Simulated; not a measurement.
Reactions of CH$_{5}$ClOSSn (`C[O][SnH]([SH])[Cl]`).

Gas-phase electronic energies from the program, PBE0-D4/def2-TZVP geometries. CBS: MP2 limit from def2 TZ/QZ plus the TZ coupled-cluster correction, frozen cores. This one scheme is used for every species. Elements past krypton have def2 core potentials. For Br, Ge, Sn outer-core shells are correlated without core-valence functions, which leaves a few kJ/mol of doubt a bond. Scalar relativity is left out up to krypton. One conformer a species, not always the lowest.

Order these by ΔE at CCSD(T)/CBS, lowest first. (Best estimate.)
A. `C[O][SnH]([SH])[Cl]` + `COB(F)Br` → `C[O][Sn]([CH3])([SH])[Cl]` + `OB(F)Br`
B. `C[O][SnH]([SH])[Cl]` + `[BH2][AlH2]` → `[BH2][SnH]([Cl])[O]C` + `[AlH2][SH]`
C. `C[O][SnH]([SH])[Cl]` + `Cl[SiH2]OC1CO1` → `C[O][Sn]([SH])([Cl])[Cl]` + `[SiH3]OC1CO1`
D. `C[O][SnH]([SH])[Cl]` + `Cl[C]1=[CH][GeH2]1` → `[SH][SnH]([Cl])[Cl]` + `CO[C]1=[CH][GeH2]1`
E. `C[O][SnH]([SH])[Cl]` + `N=CC=S` → `C[O][SnH2][SH]` + `N=C(Cl)C=S`
F. `C[O][SnH]([SH])[Cl]` + `O=C(O)O[SiH3]` → `C[O][SnH]([OH])[Cl]` + `O=C(S)O[SiH3]`
G. `C[O][SnH]([SH])[Cl]` + `FC[NH][AlH2]` → `C[O][SnH]([F])[Cl]` + `[AlH2][NH]CS`

A (-1.03 eV), B (-0.84 eV), D (-0.67 eV), G (+0.02 eV), C (+0.19 eV), F (+0.66 eV), E (+1.60 eV).

Largest T1 diagnostic: 0.015, for `N=CC=S`.

Wall times of runs on species here: PBE0-D4/def2-TZVP vibrational analysis (14 runs), 16 s to 2.8 min each. They ran on 2 to 4 threads of various AMD EPYC, Arm Neoverse and Intel Xeon processors (where recorded), plus one NVIDIA H100 GPU for one of the runs. Some shared hosts and GPUs; development build.
